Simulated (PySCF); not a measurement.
Geometry:
```
atom   x (Å)   y (Å)   z (Å)
 Ti1  -0.064   0.067   0.740
 Cl2  -0.256   0.283   2.991
  N3   1.714   0.092   0.178
  C4   2.401   0.908  -0.782
  C5   2.554  -0.831   0.900
  H6   3.189   1.527  -0.308
  H7   1.692   1.580  -1.286
  H8   2.896   0.292  -1.558
  H9   1.961  -1.404   1.634
 H10   3.044  -1.559   0.223
 H11   3.348  -0.310   1.469
 N12  -0.932   1.451  -0.161
 C13  -1.915   1.444  -1.204
 C14  -0.582   2.757   0.339
 H15  -2.873   1.893  -0.873
 H16  -2.113   0.415  -1.534
 H17  -1.575   2.023  -2.086
 H18   0.161   2.677   1.151
 H19  -0.146   3.399  -0.451
 H20  -1.459   3.287   0.760
 N21  -0.808  -1.536   0.142
 C22  -2.149  -1.747   0.630
 C23  -0.270  -2.614  -0.636
 H24  -2.873  -1.877  -0.198
 H25  -2.482  -0.883   1.232
 H26  -2.216  -2.638   1.284
 H27   0.748  -2.370  -0.972
 H28  -0.228  -3.559  -0.059
 H29  -0.886  -2.812  -1.536
```

One computed conformer, relativity neglected, no solvent model, one averaged value for each set of equivalent atoms. NMR shieldings at B3LYP/pcSseg-1 (pcSseg-2 on Ti)/GIAO; geometry: PBE0-D3(BJ)/def2-SVP; PySCF.

δ = σ(ref) − σ, references computed at the same level: 13C, 1H against TMS; 49Ti against TiCl4; 35Cl vs HCl; 15N vs NH3.

| atoms | nucleus | count | δ (ppm) |
| --- | --- | --- | --- |
| H6/H7/H8/H9/H10/H11/H15/H16/H17/H18/H19/H20/H24/H25/H26/H27/H28/H29 | 1H | 18 | 3.13 |
| Ti1 | 49Ti | 1 | -318 |
| C4/C5/C13/C14/C22/C23 | 13C | 6 | ? |
| Cl2 | 35Cl | 1 | ? |
| N3/N12/N21 | 15N | 3 | 287.5 |

Question: Complete the table.

Answer: 
- C4/C5/C13/C14/C22/C23: 44.4 ppm, carbon bonded to N, 3 H
- Cl2: 367 ppm, chlorine bonded to Ti

Shifts are as computed, not scaled to solution data. Of 1328 compounds with measured shifts, 309 miss one by over three times the rms of a fit or turn the order of signals round; such compounds aren't used in these exercises. Signals without a measured value on file couldn't be tested in this way. The averaged H atoms aren't alike in the static structure (σ from 27 to 29 ppm); the average presumes fast exchange among these sites. Experimental scales use liquid or dissolved standards, which lie at an offset from isolated NH3 (liquid NH3: subtract about 20 ppm). Unscaled 15N shifts of sp2 nitrogen often come out too high even then, by a few to some tens of ppm.

Run time: the B3LYP/pcSseg-1 Ti:pcSseg-2 NMR shielding run behind this (29 atoms in its input) needed 3.6 min of wall time on 2 threads of Intel Xeon at 2.5 GHz, with a peak memory of 2.6 GiB. The host was shared with other jobs, which can slow a run.
